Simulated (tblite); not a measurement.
Level: GFN2-xTB in tblite, geometry and Hessian alike; calculated harmonic values, unscaled, isolated species. Errors from tens to a few hundred cm⁻¹ against measured bands are possible. Modes of hydrogen on phosphorus can be 10 to 20 % off. One conformer each. Thermal functions are those of the rigid rotor and harmonic oscillator, without mixing of conformers.

Problem. Order these by their ideal-gas entropy at 200 K and 1 bar, highest first (J/(mol K)).
A. `O=P1(CO)CCOCC1`
B. `C1C[PH+](C2CC2)CCP1`
C. `N#C[C@@H]1CCC12CC2`
D. `CNC1=CC=CC=C1`
E. `C[P+](C)(C)C1CC1`

Solution. B (367.3), E (353.2), A (349.6), C (317.8), D (309.7).

| SMILES | atoms | mass (u) | symmetry number | modes under 300 cm⁻¹ | ZPE (kJ/mol) | S translation (J/(mol K)) | S rotation | S vibration | S | Cp |
| --- | --- | --- | --- | --- | --- | --- | --- | --- | --- | --- |
| C1C[PH+](C2CC2)CCP1 | 24 | 161.06 | 1 | 8 | 523.3 | 163.9 | 121.0 | 82.4 | 367.3 | 125.4 |
| C[P+](C)(C)C1CC1 | 21 | 117.08 | 1 | 9 | 475.7 | 160.0 | 113.1 | 80.2 | 353.2 | 122.5 |
| O=P1(CO)CCOCC1 | 20 | 150.04 | 1 | 6 | 419.0 | 163.1 | 117.8 | 68.8 | 349.6 | 118.7 |
| N#C[C@@H]1CCC12CC2 | 17 | 107.07 | 1 | 4 | 371.0 | 158.8 | 112.3 | 46.7 | 317.8 | 88.2 |
| CNc1ccccc1 | 17 | 107.07 | 1 | 4 | 370.3 | 158.8 | 112.0 | 38.9 | 309.7 | 90.3 |

Entropies and Cp are for 200 K and 1 bar.

Of two of the runs behind this (GFN2-xTB harmonic vibrations; inputs of 17 to 21 atoms), the shorter took 1 s of wall time and the longer 1.3 s, on one thread of Intel Xeon Platinum 8375C or Intel Xeon at 2.5 GHz. The hosts were shared with other jobs, which can slow a run.
